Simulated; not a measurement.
Reaction (ligand exchange at the Si–C bond): `C[SiH2]C(=O)O` + `[SiH3][TeH]` → `C[SiH2][Te][SiH3]` + `O=CO`

Program: an electronic-structure code. Geometries: PBE0-D4/def2-TZVP. ΔE: electronic, gas phase. CCSD(T)/CBS adds triple-zeta CCSD(T) − MP2 to the extrapolated MP2 energy (def2 sets, frozen cores). This one scheme is used for every species. Functionals use def2-TZVPP. HSE06 is defined as in plane-wave codes. Elements past krypton have def2 core potentials. For Te outer-core shells are correlated without core-valence functions, which leaves a few kJ/mol of doubt a bond. One conformer a species, not always the lowest.

CCSD(T)/CBS gives -0.83 eV.

Another level gave -0.74 eV. Which?
A. MP2/def2-TZVPP
B. HSE06/def2-TZVPP
C. CAM-B3LYP/def2-TZVPP
D. B97M-V/def2-TZVPP

D. B97M-V -0.74, HSE06 -0.81, CAM-B3LYP -0.66, MP2/def2-TZVPP -0.91 eV.

What do rigid-rotor, harmonic-oscillator terms from PBE0-D4/def2-TZVP frequencies (298.15 K, 1 bar) make of the CCSD(T)/CBS value? (Estimate.)

Computed: ΔZPE = +0.12 eV, ΔH = -0.71 eV, ΔS = -1 J/(mol·K), ΔG = -0.70 eV. Modes under 50 cm⁻¹ make the entropy rough.

Largest T1 diagnostic among the species: 0.016.

From BLYP to BHLYP (50 % exact exchange), in def2-TZVPP and without D4, ΔE moves by −0.10 eV. The D4 term adds −0.08 eV with B3LYP and −0.05 eV with PBE0; it sums over pairs of atoms, weighted by their polarisabilities, and B3LYP, whose exchange is more repulsive, gets the larger term.

B3LYP here is the variant with VWN-RPA as its local correlation; programs differ in this.

CCSD(T)/CBS has its own doubt, a few kJ/mol and more with outer-core shells, so smaller differences from it don't rank the levels.

Wall times of runs on species here (5 to 12 atoms): PBE0-D4/def2-TZVPP single point (4 runs), 1.6 to 3.6 s each; B97M-V/def2-TZVPP single point (4 runs), 3.7 to 11 s each; PBE0-D4/def2-TZVP relaxation (4 runs), 11 to 82 s each; CCSD(T)/def2-TZVPP single point (4 runs), 11 s to 4.1 min each; PBE0-D4/def2-TZVP vibrational analysis (4 runs), 51 s to 2.9 min each. They ran on 2 to 4 threads of AMD EPYC or Arm Neoverse V1 (where recorded). Some hosts were shared, so the times are rough. The program was a development build.
